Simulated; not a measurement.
One composition, many first guesses: ClH5O2Si2, drawn as O[SiH2]O[SiH2]Cl. Multiplicity 1 throughout.

Start A:

```xyz
10

O     -1.5050     0.7385     0.0505
Si    -1.0254    -0.8455     0.5104
O      0.6404    -1.0859     0.1460
Si     1.2013     0.3828    -0.5545
Cl     3.2293     0.1830    -1.0328
H     -0.9259     1.3414     0.5814
H     -1.2995    -1.0669     1.9411
H     -1.8192    -1.8190    -0.2534
H      1.0498     1.4938     0.3991
H      0.4542     0.6778    -1.7877
```
Charge 0, spin multiplicity 1.

Calculation: PBE0/def2-TZVP, restricted.

```csv
,start,first stationary point,final structure,"point group; torsions O1-Si2-O3-Si4, Si2-O3-Si4-Cl5, H6-O1-Si2-O3 (°)",ΔE (kcal/mol)
A,"torsions set: O1-Si2-O3-Si4 = 0 deg, Si2-O3-Si4-Cl5 = 180 deg, H6-O1-Si2-O3 = -60 deg",very flat minimum,same bonds,"C1; -118, -86, -72",0.5
B,"torsions set: O1-Si2-O3-Si4 = 120 deg, Si2-O3-Si4-Cl5 = 120 deg, H6-O1-Si2-O3 = -120 deg",minimum,same bonds,"C1; -65, -35, -74",0.3
C,force-field geometry of the drawing,minimum,same bonds,"C1; -65, -35, -74",0.3
D,"torsions set: O1-Si2-O3-Si4 = 180 deg, Si2-O3-Si4-Cl5 = 180 deg, H6-O1-Si2-O3 = -60 deg",minimum,same bonds,"C1; 37, 16, -70",0.0
E,"torsions set: O1-Si2-O3-Si4 = 0 deg, Si2-O3-Si4-Cl5 = 180 deg, H6-O1-Si2-O3 = 180 deg","saddle of order 1 or more (Cs; mode on H; against the end: another conformation, O–Si–O–Si torsions 1° against 119°)",same bonds,"C1; -119, -85, -72",0.5
F,"torsions set: O1-Si2-O3-Si4 = -120 deg, Si2-O3-Si4-Cl5 = 60 deg, H6-O1-Si2-O3 = -120 deg",minimum,same bonds,"C1; -66, -34, -73",0.3
```

A symmetric start tends to keep its symmetry and may stop on a saddle point; such points were followed down their imaginary modes. ΔE is the electronic energy of the final structure above the lowest one found. Bonds are judged by distance (1.2 times the sum of covalent radii, 1.32 for bridging hydrogen, 1.5 where pieces are held stiffly; atoms across a flat four-ring of two O, N, S or halogen bridges, and doubly bridged s-block atoms, are not joined). A few starts can't show that the lowest structure is among them.
